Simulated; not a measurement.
Consider the substitution at a C–C bond: `CC1[SiH2]S1` + H₂S → `SC1[SiH2]S1` + CH₄.

Computed with an electronic-structure code on PBE0-D4/def2-TZVP structures; ΔE is electronic, products minus reactants. CCSD(T)/CBS is the MP2 limit (def2-TZVPP, def2-QZVPP) plus CCSD(T) − MP2 in def2-TZVPP, frozen cores. This one scheme is used for every species. DFT in def2-TZVPP. One conformer a species, not always the lowest.

```tsv
level	ΔE (eV)
LDA (SPW92)	0.03
revPBE-D4	-0.03
BLYP-D4	-0.03
r2SCAN0-D4	0.03
B2PLYP	0.02
r2SCAN0	0.03
HF/def2-TZVPP	0.11
SCS-MP2/def2-QZVPP	0.03
```

Question: What does CCSD(T)/CBS give? (An estimate is asked.)

Answer: The calculation gave: +0.04 eV. The listed levels differ from it by -0.01, -0.07, -0.07, -0.01, -0.02, -0.01, 0.07, -0.01 eV.

Largest T1 diagnostic among the species: 0.013.

From BLYP to BHLYP (50 % exact exchange), in def2-TZVPP and without D4, ΔE moves by +0.07 eV. In def2-TZVPP, CCSD(T) changes the Hartree–Fock value by −0.04 eV (the triples alone add −0.02 eV) and MP2 changes it by −0.09 eV. Leaving LDA and LC-ωPBE aside and taking each functional with its dispersion term where it has one, the values, not all of them listed here, spread over 0.08 eV, from BLYP-D4 to ωB97X-V. LDA lies +0.04 eV from PBE without D4.

CCSD(T)/CBS has its own doubt, a few kJ/mol and more with outer-core shells, so smaller differences from it don't rank the levels.

Wall times of runs on species here (3 to 10 atoms): revPBE-D4/def2-TZVPP single point (4 runs), 0.15 to 3.1 s each; LC-wPBE/def2-TZVPP single point (2 runs), 3.6 to 3.8 s each; CCSD(T)/def2-QZVPP single point (2 runs), 4.8 to 8 s each; PBE0-D4/def2-TZVP vibrational analysis (4 runs), 1.7 s to 3.2 min each. They ran on 2 threads of Arm Neoverse V1 (where recorded). Some hosts were shared, and the program was a development build.
